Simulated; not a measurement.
Rh XII, 34 electrons, occupied as [Ar] 3d10 4s2 4p(1/2: 1, 3/2: 3). All-electron calculation, Dirac Kohn-Sham, PBE, spin-unpolarised, spherical densities, finite nucleus; Fermi nuclear charge, rms radius 4.4945 fm. Program: a radial shooting solver on a logarithmic mesh with Libxc functionals.

Radial electron density D(r) = 4 pi r^2 rho(r):

r (bohr)  D(r) (e/bohr)
0.003914          10.85
0.004449          13.16
0.005016          15.69
0.005701          18.79
0.006479          22.31
0.007306          25.99
0.008303          30.27
0.009437          34.83
0.01073           39.55
0.01209           43.93
0.01374           48.35
0.01562           52.23
0.01761           55.12
0.02002           57.15
0.02275           57.91
0.02565           57.44
0.02916           55.85
0.03314           53.54
0.03766           51.18
0.04246           49.64
0.04826           49.48
0.05485           51.39
0.06185           55.10
0.07029           60.54
0.07989           66.23
0.09007           70.28
0.1024            71.70
0.1164            69.25
0.1322            63.35
0.1491            56.26
0.1695            49.54
0.1926            46.10
0.2172            46.77
0.2468            50.59
0.2805            54.76
0.3163            55.99
0.3595            52.39
0.4086            43.97
0.4643            33.12
0.5236            23.61
0.595             16.39
0.6763            12.63
0.7625            11.19
0.8667            10.17
0.985             8.509
1.111             6.277
1.262             3.798
1.435             1.878
1.63             0.7459
1.838            0.2517
2.089           0.06064
2.375           0.01077
2.677          0.001566
3.043         0.0001387

D(r) has 3 maxima, at r = 0.0229, 0.101, 0.309 bohr, and minima at 0.0460, 0.200 bohr, inside which lie 2.06, 11.13 electrons.

Timing: the calculation behind this took 0.09 s (wall time) on one thread (processor not recorded).
